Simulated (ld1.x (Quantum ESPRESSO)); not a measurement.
# PBE TM dataset for uranium, scalar-relativistic all-electron reference.

The input file (ld1.x (Quantum ESPRESSO) 7.5):

```
&input
   title='U', zed=92., rel=1, dft='PBE', iswitch=3,
   config='[Rn] 5f3 6d1 7s2 7p0',
   nld=4, rlderiv=4.10, eminld=-6.0, emaxld=5.0, deld=0.02
 /
 &inputp
   pseudotype=2, tm=.true., lloc=0,
   nlcc=.false.,
   file_pseudopw='U.UPF', file_wfcaegen='ae.wfc', file_wfcncgen='nc.wfc', file_beta='beta', file_chi='chi'
 /
4
6P  2  1   6.00   0.00  2.50  2.50  0.0
6D  3  2   1.00   0.00  3.80  3.80  0.0
5F  4  3   3.00   0.00  1.50  1.50  0.0
6S  1  0   2.00   0.00  2.40  2.40  0.0
 &test
   configts(1)='5f3 6s2 6p6 6d1 7s2 7p0'
 /
```

Command:

```bash
ld1.x < U.in > U.out
```

Resulting log (shortened: banner, matrices, multipoles, cross overlaps and the repeated all-electron block are left out):

```
[... start of the log left out ...]

     Computing logarithmic derivative in   4.09383
     Computing the partial wave expansion
       no projector for channel:   0
     R is outside the sphere for l=    1 j= 0.00
     R is outside the sphere for l=    2 j= 0.00
     R is outside the sphere for l=    3 j= 0.00

     ---------------------- Testing the pseudopotential ----------------------

     U
     scalar relativistic calculation

     atomic number is 92.00   valence charge is 14.00
     dft =PBE   lsd =0 sic =0 latt =0  beta=0.20 tr2=1.0E-14
     mesh =1291 r(mesh) =  99.80432 xmin = -7.00 dx = 0.01250

     n l     nl             e AE (Ry)        e PS (Ry)    De AE-PS (Ry)
     4 3     5F   1( 3.00)       -0.24562       -0.00000       -0.24562  !
     1 0     6S   1( 2.00)       -3.51754       -0.00000       -3.51754  !
     2 1     6P   1( 6.00)       -1.70801       -0.00001       -1.70800  !
     3 2     6D   1( 1.00)       -0.17091       -0.00000       -0.17091  !
     2 0     7S   1( 2.00)       -0.31116       -0.00000       -0.31116  !
     3 1     7P   1( 0.00)       -0.08447       -0.08447        0.00000

     eps = 2.9E-01  iter =201

     Etot =  -55958.130614 Ry,  -27979.065307 Ha, -761349.152876 eV
     Etotps =    -4.596699 Ry,      -2.298350 Ha,     -62.541278 eV

     Ekin =      32.473339 Ry,      16.236670 Ha,     441.822291 eV
     Encl =     -39.347831 Ry,     -19.673915 Ha,    -535.354512 eV
     Ehrt =       5.487767 Ry,       2.743884 Ha,      74.664876 eV
     Ecxc =      -3.209975 Ry,      -1.604987 Ha,     -43.673932 eV

     ---------------------- End of pseudopotential test ----------------------
```

The run took about 2.6 s on one core of a shared server CPU.
